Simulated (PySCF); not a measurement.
Isomers of CH14OSSi5, one GFN2-xTB conformer each. Single-point energies are computed at PBE0/pcSseg-1 (PySCF, gas phase, no added dispersion term), electronic only.

| SMILES | GFN2-xTB relative energy (kJ/mol) |
| --- | --- |
| C[Si@H]([SiH2]O[SiH3])S[SiH2][SiH3] | 10.0 |
| C[SiH2][Si@H]([SiH2]O[SiH3])S[SiH3] | 0.0 |

Conformers: `[CH3:1][Si@H:2]([SiH2:3][O:4][SiH3:5])[S:6][SiH2:7][SiH3:8]` with C1–Si2–Si3–O4 62°, Si2–Si3–O4–Si5 178°, C1–Si2–S6–Si7 -50°, Si2–S6–Si7–Si8 -163°; `[CH3:1][SiH2:2][Si@H:3]([SiH2:4][O:5][SiH3:6])[S:7][SiH3:8]` with C1–Si2–Si3–Si4 86°, Si2–Si3–Si4–O5 49°, Si3–Si4–O5–Si6 180°, Si2–Si3–S7–Si8 -169°.

What does PBE0/pcSseg-1 give for the same structures?

```json
{"SMILES": "C[Si@H]([SiH2]O[SiH3])S[SiH2][SiH3]", "PBE0/pcSseg-1 E (Eh)": "-1966.55008", "PBE0/pcSseg-1 (kJ/mol)": "0.0", "GFN2-xTB (kJ/mol)": "10.0", "point group": "C1"}
{"SMILES": "C[SiH2][Si@H]([SiH2]O[SiH3])S[SiH3]", "PBE0/pcSseg-1 E (Eh)": "-1966.54923", "PBE0/pcSseg-1 (kJ/mol)": "2.2", "GFN2-xTB (kJ/mol)": "0.0", "point group": "C1"}
```

GFN2-xTB puts C[SiH2][Si@H]([SiH2]O[SiH3])S[SiH3] lowest instead. Neighbours about 10 kJ/mol apart or less (C[Si@H]([SiH2]O[SiH3])S[SiH2][SiH3] and C[SiH2][Si@H]([SiH2]O[SiH3])S[SiH3]) can change places with a better method, another conformer or zero-point energy.

Which frontier levels, dipoles and rotational constants go with these structures?

```tsv
SMILES	HOMO (eV, PBE0/pcSseg-1)	LUMO (eV)	dipole (D)	A, B, C (MHz)
C[Si@H]([SiH2]O[SiH3])S[SiH2][SiH3]	-7.05	-0.95	1.58	2607, 221.9, 210.4
C[SiH2][Si@H]([SiH2]O[SiH3])S[SiH3]	-6.99	-1.14	1.38	806.8, 421.3, 297.9
```

Of two timed runs behind this (PBE0/pcSseg-1 NMR shielding; inputs of 22 atoms), the shorter took 48 s of wall time and the longer 1.9 min, on one thread of Arm Neoverse N1 or Arm Neoverse V2. The hosts were shared with other jobs, which can slow a run.
